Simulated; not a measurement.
`[F][Al]([F])[Zn][O][SiH3]` + `CCO[SiH3]` → `C[CH2][Al]([F])[F]` + `[SiH3][O][Zn][O][SiH3]`  (redistribution)

Computed with an electronic-structure code on PBE0-D4/def2-TZVP structures; ΔE is electronic, products minus reactants. CBS: MP2 limit from def2 TZ/QZ plus the TZ coupled-cluster correction, frozen cores. DFT in def2-TZVPP. B3LYP here is the variant with VWN-RPA as its local correlation; programs differ in this. HSE06 is defined as in plane-wave codes. Scalar relativity is left out up to krypton. One conformer a species, not always the lowest.

Q: Is it downhill or uphill in electronic energy at CCSD(T)/CBS, and by how much? (An estimate is asked.)

A: Computed: Downhill: ΔE = -73.6 kJ/mol.

Q: What do these levels give: BLYP-D4, r2SCAN-D4, B3LYP-D4, r2SCAN0-D4, HSE06-D4, B2PLYP, r2SCAN, PBE0, HSE06, RPA@PBE/def2-TZVPP, MP2/def2-SVP, SCS-MP2/def2-TZVPP? (Best estimate.)

A: the program gave: BLYP-D4 -54.6, r2SCAN-D4 -64.4, B3LYP-D4 -58.0, r2SCAN0-D4 -65.6, HSE06-D4 -56.0, B2PLYP -67.2, r2SCAN -64.2, PBE0 -54.7, HSE06 -55.1, RPA@PBE/def2-TZVPP -70.2, MP2/def2-SVP -84.4, SCS-MP2/def2-TZVPP -80.6 kJ/mol.

Largest T1 diagnostic among the species: 0.015.

Leaving LDA and LC-ωPBE aside and taking each functional with its dispersion term where it has one, the values, not all of them listed here, spread over 19.8 kJ/mol, from PBE-QIDH to PBE-D4. In def2-TZVPP, CCSD(T) changes the Hartree–Fock value by −9.6 kJ/mol (the triples alone add +0.2 kJ/mol) and MP2 changes it by −21.7 kJ/mol.

Wall-clock times of runs on species here (9 to 12 atoms): BLYP-D4/def2-TZVPP single point (4 runs), 1.4 to 5.5 s each on 2 to 4 threads, plus one NVIDIA H100 GPU for 2 of the runs; PBE0-D4/def2-TZVP vibrational analysis (4 runs), 56 s to 2.7 min each on 2 to 4 threads, plus one NVIDIA H100 GPU for 2 of the runs. They ran on various AMD EPYC and Arm Neoverse processors. The hosts and some GPUs were shared, so the times are rough. The program was a development build.
